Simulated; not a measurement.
`CC(C)[O][Cd][OH]` and `BOC(C)C` differ in one atom or group.

PBE0-D4/def2-TZVP geometries, multiplicity 1. Each molecule was computed in one conformer, which needn't be the lowest.

Elements past krypton have def2 core potentials.

```csv
property,`CC(C)[O][Cd][OH]`
HOMO–LUMO gap (B3LYP/def2-TZVPP) / eV,5.41
HOMO–LUMO gap (PBE0/def2-TZVPP) / eV,5.94
HOMO–LUMO gap (ωB97M-V/def2-TZVPP) / eV,10.02
HOMO energy (B3LYP/def2-TZVPP) / eV,-7.01
"ideal-gas entropy at 298 K and 1 bar (rigid rotor, harmonic PBE0-D4/def2-TZVP) / J/(mol·K)",405
LUMO energy (PBE/def2-TZVPP) / eV,-2.16
```

Q: Give the same properties after the change, and the shifts. (Best estimate.)

A: Computed: 
```csv
property,`BOC(C)C`,shift
HOMO–LUMO gap (B3LYP/def2-TZVPP) / eV,7.74,2.33
HOMO–LUMO gap (PBE0/def2-TZVPP) / eV,8.19,2.25
HOMO–LUMO gap (ωB97M-V/def2-TZVPP) / eV,12.38,2.36
HOMO energy (B3LYP/def2-TZVPP) / eV,-8.28,-1.27
"ideal-gas entropy at 298 K and 1 bar (rigid rotor, harmonic PBE0-D4/def2-TZVP) / J/(mol·K)",330,-75
LUMO energy (PBE/def2-TZVPP) / eV,-1.27,0.89
```

With PBE0 the HOMO falls by 1.26 eV and the LUMO rises by 0.99 eV, so the gap widens by about 2.25 eV. PBE moves the HOMO by -1.25 eV and ωB97M-V by -1.25 eV. Modes under 60 cm⁻¹, often nearly free rotors, make the harmonic entropy too high.

B3LYP here is the variant with VWN-RPA as its local correlation; programs differ in this.

Positive LUMOs are unbound, so they and the gaps depend on the basis.

Wall times of runs on species here (14 atoms): PBE0-D4/def2-TZVPP single point (2 runs), 2.9 to 3.6 s each on 2 to 4 threads, plus one NVIDIA H100 GPU for one of the runs; PBE0-D4/def2-TZVP vibrational analysis (2 runs), 2.1 to 2.8 min each on 2 to 4 threads, plus one NVIDIA H100 GPU for one of the runs. The processor was AMD EPYC 7R13 (where recorded). Some hosts and some GPUs were shared, so the times are rough. The program was a development build.
